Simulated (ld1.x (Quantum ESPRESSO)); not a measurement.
Scattering properties, TM semilocal potential for gadolinium

```json
{
  "Element": "gadolinium (Gd)",
  "Generator": "ld1.x (Quantum ESPRESSO) 7.5",
  "Type": "norm-conserving Troullier–Martins (semilocal form)",
  "Functional": "LDA (PZ)",
  "Relativity": "scalar-relativistic",
  "Frozen core": "[Kr] 4d10",
  "Valence charge": "18",
  "Reference configuration": "4f7 5s2 5p6 5d1 6s2 6p0",
  "Partial waves": "5p (bound): rc 2.00 bohr; 5d (bound): rc 2.80 bohr; 4f (bound): rc 0.80 bohr; 5s (bound): rc 1.50 bohr",
  "Local potential": "the s channel",
  "Core correction": "a·sin(br)/r model core inside 0.45 bohr"
}
```

Occupied shells without a wave of their own: 6s. They enter only through the test configuration that unscreens the potential, and ld1.x also counts them in the model core charge.

The phase is arctan(r·u′/u) with u = r·R(r), unwrapped; energies in Ry, scanned from -6 to 5 Ry. A pole is an energy at which the radial function vanishes at the test radius. The pseudo phase is shifted by a multiple of π to meet the all-electron one at the reference energy, and phase errors are pseudo minus all-electron; the curves can meet again beyond the range given. Levels narrower than the energy grid can be missing from the lists of poles.

```
channel  radius (bohr)  reference energy (Ry)  poles, all-electron  poles, pseudo  unbroken range about the reference energy with phases within 0.05 rad  phase error 1 Ry above the reference energy (rad)
      s           3.03                  -3.66          -3.63, 2.06    -3.63, 1.92                                                             below -0.3                                             -0.000
      p           3.03                  -2.01          -1.90, 3.31    -1.90, 2.98                                                              below 0.3                                             -0.002
      d           3.03                  -0.20                 0.45           0.45                                                        the whole range                                             +0.000
      f           3.03                  -0.65          -0.64, 3.12    -0.63, 3.12                                                        the whole range                                             +0.000
```

A Bessel basis up to 400 Ry misses an occupied level by 0.03 Ry, so cutoffs and ghosts were not judged. ld1.x takes every shell without a wave as core, so the model core holds the 6s electrons as well and exchange and correlation see them twice. This cancels in the reference configuration, but the file is broken for other ones, and its errors say nothing about a proper core correction.

Phases in the f channel:

| E (Ry) | all-electron | pseudo |
| --- | --- | --- |
| -6.00 | 1.442 | 1.442 |
| -5.48 | 1.437 | 1.437 |
| -4.96 | 1.431 | 1.431 |
| -4.44 | 1.423 | 1.423 |
| -3.92 | 1.415 | 1.415 |
| -3.40 | 1.405 | 1.405 |
| -2.88 | 1.393 | 1.393 |
| -2.36 | 1.378 | 1.378 |
| -1.84 | 1.358 | 1.358 |
| -1.32 | 1.329 | 1.329 |
| -0.80 | 1.244 | 1.244 |
| -0.28 | -1.863 | -1.863 |
| 0.24 | -1.970 | -1.970 |
| 0.76 | -2.199 | -2.198 |
| 1.28 | -3.045 | -3.041 |
| 1.80 | -4.214 | -4.211 |
| 2.32 | -4.538 | -4.536 |
| 2.84 | -4.667 | -4.665 |
| 3.36 | -4.748 | -4.746 |
| 3.88 | -4.821 | -4.818 |
| 4.40 | -4.916 | -4.911 |
| 4.92 | -5.113 | -5.097 |

The calculation behind this took 2.1 s of wall time on one thread (processor not recorded).
